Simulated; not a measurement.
`[I][Al]1[CH2][CH2]1` + `[CH3][Al]([Cl])[I]` → `[Cl][Al]1[CH2][CH2]1` + `[CH3][Al]([I])[I]`  (redistribution)

Calculated with an electronic-structure code (gas phase, PBE0-D4/def2-TZVP geometries, no zero-point term in ΔE). CCSD(T)/CBS adds triple-zeta CCSD(T) − MP2 to the extrapolated MP2 energy (def2 sets, frozen cores). DFT in def2-TZVPP. Elements past krypton have def2 core potentials. For I outer-core shells are correlated without core-valence functions, which leaves a few kJ/mol of doubt a bond.

```csv
level,ΔE (kJ/mol),difference from CCSD(T)/CBS
B97M-V,6.4,1.1
CAM-B3LYP-D4,4.9,-0.4
ωB97X-V,4.9,-0.4
PBE0,6.0,0.7
BHLYP,6.1,0.8
CAM-B3LYP,6.1,0.8
LC-ωPBE,5.3,0.0
RPA@PBE/def2-TZVPP,7.8,2.5
SCS-MP2/def2-TZVPP,6.0,0.7
CCSD/def2-TZVPP,6.6,1.3
CCSD(T)/CBS,5.3,0
```

Largest T1 diagnostic among the species: 0.010.

Leaving LDA and LC-ωPBE aside and taking each functional with its dispersion term where it has one, the values, not all of them listed here, spread over 2.8 kJ/mol, from BHLYP-D4 to r2SCAN-D4.

CCSD(T)/CBS has its own doubt, a few kJ/mol and more with outer-core shells, so smaller differences from it don't rank the levels.

Wall-clock times of runs on species here (7 to 8 atoms): LC-wPBE/def2-TZVPP single point (2 runs), 3 to 3.1 s each on 2 threads; PBE0-D4/def2-TZVP vibrational analysis (4 runs), 1.7 to 2.4 min each on 2 to 4 threads. They ran on Arm Neoverse V2 or Intel Xeon Platinum 8259CL (where recorded). Some hosts were shared, and the program was a development build.
